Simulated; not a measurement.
All-electron atom: the americium ion Am27+ in [Xe] 4f14.

Method: scalar-relativistic Kohn-Sham, PBE, spin-polarised, spherical densities, finite nucleus; Fermi nuclear charge, rms radius 5.9048 fm; computed with a radial shooting solver on a logarithmic mesh with Libxc functionals.

Energy parts (hartree):
part                       energy
total                 -30075.7884
kinetic                35865.6420
electron-nucleus      -74742.3258
Hartree                 9272.5029
exchange-correlation    -471.6075

Orbitals (lengths in bohr, moments of r in powers of bohr):
orbital,occ.,eigenvalue (hartree),<r^4>
1s,2,-4635.085,1.650e-07
2s,2,-899.1225,0.00002221
2p,6,-743.6581,0.00002087
3s,2,-248.7377,0.0007789
3p,6,-205.8632,0.0009498
3d,10,-170.4557,0.0007345
4s,2,-83.19596,0.01517
4p,6,-69.10146,0.02111
4d,10,-55.56433,0.02558
4f,14,-41.52017,0.02587
5s,2,-36.62551,0.2083
5p,6,-31.67556,0.2997

The highest occupied level is 5p at -861.94 eV. The density falls to 0.001 e/bohr^3 at r = 1.48 bohr. The electron density at the nucleus is 8.753e+06 e/bohr^3 (large components only). For comparison, the ionisation energy in NIST's Atomic Spectra Database is 870 eV (theoretical). In exact Kohn-Sham theory the highest level is minus the ionisation energy; the functional's error, spin-orbit coupling or QED terms that a run lacks, the filling of open shells and the uncertainty of a tabulated value can all part the two.

Beside tabulated values, note that scalar-relativistic runs lack spin-orbit coupling.

Time and hardware: the run behind this took 0.26 s (wall time) on one thread (processor not recorded).
